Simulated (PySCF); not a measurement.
Cl5Sb, charge +1, doublet, at a GFN2-xTB geometry (a state made from the parent by changing its charge; the spin is typed, not shown lowest) (all electrons, no relativity); CAMB3LYP/STO-3G (PySCF).

Starting point, a job that works:

Here is a job for PySCF.
```python
from pyscf import gto, scf, dft

mol = gto.M(
    atom='''
Sb    0.000000    0.000000   -0.000000
Cl    1.957353   -0.361056   -1.227750
Cl    1.038877   -1.045853    1.963804
Cl   -1.038877    1.045853   -1.963804
Cl   -1.681609   -1.624984    0.024183
Cl   -0.275745    1.986040    1.203567
''',
    basis='sto-3g',
    charge=1,
    spin=1,
    verbose=4,
)

mf = dft.UKS(mol)
mf.xc = 'camb3lyp'
mf.kernel()
```

It converges to -8529.28777 Eh.

Edit:
```diff
     charge=1,
-    spin=1,
+    spin=3,
 )
```

**Question.** What does the program do after this edit?

**Answer.** The spin was typed as 3, another state of the same parity. The run ends without an error, but with the wrong result: -8529.11291 Eh against -8529.28777 Eh for the correct input (109.7 kcal/mol). Signs: electrons (alpha, beta) 69, 66 in place of 68, 67; <S^2> 3.76 in place of 0.75.

Edit:
```diff
 mf.xc = 'camb3lyp'
+mf.grids.level = 0
 mf.kernel()
```

**Question.** What happens when this is run?

**Answer.** grids.level = 0 is too coarse. The run doesn't converge: `SCF not converged.`.

Edit:
```diff
     charge=1,
-    spin=1,
 )
```

**Question.** What happens when this is run?

**Answer.** spin was left out for an open shell. The program stops before any SCF cycle: `RuntimeError: Electron number 135 and spin 0 are not consistent`.

Edit:
```diff
     basis='sto-3g',
-    charge=1,
+    charge=2,
     spin=1,
```

**Question.** Predict the outcome of the edited job.

**Answer.** The charge was typed as 2. The program stops before any SCF cycle: `RuntimeError: Electron number 134 and spin 1 are not consistent`.
